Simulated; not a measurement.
Harmonic frequencies (cm⁻¹) at PBE0-D4/def2-TZVP from the program: 93, 114, 182, 247, 401, 498, 523, 567, 781, 811, 866, 903, 932, 935, 2222, 2236, 2237, 2244.

Q: Which molecule is it?
A. `O=C=N[Si](Cl)(Cl)Cl`
B. `N#C[SiH](C#N)C#N`
C. `F[SiH]([SiH3])Cl`
D. `C[Si](O)(Cl)Br`

A: C.

Wall-clock times of runs on species here: PBE0-D4/def2-TZVP vibrational analysis (4 runs), 96 s to 5.1 min each. They ran on 2 to 4 threads of various Arm Neoverse and Intel Xeon processors (where recorded). Some shared hosts; development build.
